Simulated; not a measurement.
The numbers below are computed, except where a source is named.
Question: These are the eigenvalues of the occupied orbitals of an atom or ion with whole-number occupations (eV). Level of theory: scalar-relativistic Kohn-Sham, SCAN, spin-polarised, spherical densities, finite nucleus; meta-GGA in the generalised Kohn-Sham scheme; Fermi nuclear charge, rms radius of each element as measured or else 0.836 A^(1/3) + 0.57 fm (a radial shooting solver on a logarithmic mesh with Libxc functionals).

1s up: -154879.6
1s down: -154879.5
2s up: -31134.02
2s down: -31133.13
2p up: -24858.06
2p down: -24857.12
3s up: -8863.590
3s down: -8863.162
3p up: -7158.230
3p down: -7157.681
3d up: -5931.989
3d down: -5931.065
4s up: -3086.871
4s down: -3085.372
4p up: -2526.673
4p down: -2525.326
4d up: -2054.327
4d down: -2052.642
4f up: -1591.793
4f down: -1590.057
5s up: -1382.762
5s down: -1375.339
5p up: -1183.438
5p down: -1175.489
5d up: -996.4340

Which element is it, and in what charge state? The configuration may be excited. Open shells, if any, are filled with parallel spins first.

Answer: Z = 103, lawrencium, charge +32: Lr32+ in [Xe] 4f14 5d3. The list shows which subshells hold electrons but not how many an open one holds; the 1s level, -5691.7 hartree, gives Z - s = 106.7 by -(Z - s)^2/2, which with screening and relativity narrows Z to a few neighbours, and the depths of the outer levels then fix element, charge and occupations together.

The calculation behind this needed 0.28 s of wall time on one thread (processor not recorded).
